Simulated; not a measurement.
## Ligand exchange: CH8O4Si2 + C3H9Al → Si2H6O4 + C4H11Al

Species: CH8O4Si2 `C[SiH](O)O[SiH](O)O`, singlet; C3H9Al `C[CH2][AlH][CH3]`, singlet; Si2H6O4 `O[SiH2]O[SiH](O)O`, singlet; C4H11Al `C[CH2][AlH][CH2]C`, singlet. The partners trade CH3 for H: Si–CH3 and C–H bonds give way to Si–H and C–CH3.

Shapes, held fixed at every level: PBE0-D4/def2-TZVP. Flexible molecules stand in one conformer, not always the lowest. Programs: an electronic-structure code. Electronic energies: no zero-point or thermal term.

(1) Estimate ΔE of this reaction.

Results:

(1) The highest level, CCSD(T)/CBS estimate, gives ΔE = +66.7 kJ/mol; the levels span +65.7 to +72.2. The column of differences is taken from that level and isn't an error. No measured value is set beside it here. The CBS estimate extrapolates MP2 from def2-TZVPP and def2-QZVPP and adds CCSD(T) − MP2 in the triple-zeta set, cores frozen.

```tsv
level	kind	ΔE (kJ/mol)	less CCSD(T)/CBS estimate
HF/def2-TZVPP	Hartree–Fock	+67.6	+0.9
PBE-D4/def2-TZVPP	GGA	+67.1	+0.4
r2SCAN-D4/def2-TZVPP	meta-GGA	+72.2	+5.5
B3LYP-D4/def2-TZVPP	global hybrid	+67.1	+0.4
B2PLYP/def2-TZVPP	double hybrid	+67.9	+1.2
CCSD(T)/def2-TZVPP	coupled cluster or CI	+65.7	-1.0
CCSD/def2-TZVPP	coupled cluster or CI	+66.2	-0.5
CCSD(T)/CBS estimate	coupled cluster or CI	+66.7	0.0
```

Run times: 22 of the runs behind this (inputs of 12 to 16 atoms) took 2 s to 17 min of wall time each (median 7.8 s), on 2 to 4 threads of various AMD EPYC, Arm Neoverse and Intel Xeon processors (where recorded), plus one NVIDIA H100 GPU for 10 of the runs. Some hosts and some GPUs were shared with other jobs. The program was a development build.
